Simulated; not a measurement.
Relaxation of CH₄AlFLiO (9 atoms, charge 1, multiplicity 1), to a largest force component of 0.015 eV/Å in at most 40 steps.

Computed with RKS revPBE/6-31G.

```xyz
9
Properties=species:S:1:pos:R:3
Li -0.197 3.353 2.358
Al -0.405 1.470 0.666
F -1.461 1.350 -0.595
O 0.436 -0.198 0.322
C 1.532 -0.858 1.015
H 0.159 -0.772 -0.404
H 1.839 -0.198 1.824
H 1.194 -1.809 1.425
H 2.365 -1.012 0.330
```

Task: Where does it end, and by what steps?

Result: The forces met the threshold. Limits of this set-up: no polarisation functions, the dipole of an ion depends on the origin. After 6 steps the energy has fallen by 0.288 eV; Li1 moved furthest, 0.22 Å.

```json
{"step": "0", "energy less start (eV)": "0.0000", "largest force component (eV/Å)": "2.179", "accepted": "yes"}
{"step": "1", "energy less start (eV)": "-0.2049", "largest force component (eV/Å)": "1.322", "accepted": "yes"}
{"step": "2", "energy less start (eV)": "-0.2807", "largest force component (eV/Å)": "0.175", "accepted": "yes"}
{"step": "3", "energy less start (eV)": "-0.2857", "largest force component (eV/Å)": "0.049", "accepted": "yes"}
{"step": "4", "energy less start (eV)": "-0.2873", "largest force component (eV/Å)": "0.060", "accepted": "yes"}
{"step": "5", "energy less start (eV)": "-0.2878", "largest force component (eV/Å)": "0.022", "accepted": "yes"}
{"step": "6", "energy less start (eV)": "-0.2879", "largest force component (eV/Å)": "0.006", "accepted": "yes"}
```

```xyz
9
Properties=species:S:1:pos:R:3
Li -0.213 3.542 2.461
Al -0.455 1.550 0.675
F -1.473 1.191 -0.704
O 0.451 -0.182 0.348
C 1.576 -0.912 1.025
H 0.085 -0.674 -0.428
H 1.894 -0.271 1.857
H 1.200 -1.874 1.400
H 2.395 -1.047 0.305
```

Whether the end is a true minimum wasn't checked by a vibrational analysis.

Run time: 8.8 s on 1 thread of AMD EPYC 9R45 96-Core Processor (Zen 5), on a shared host, peak memory 0.21 GiB.
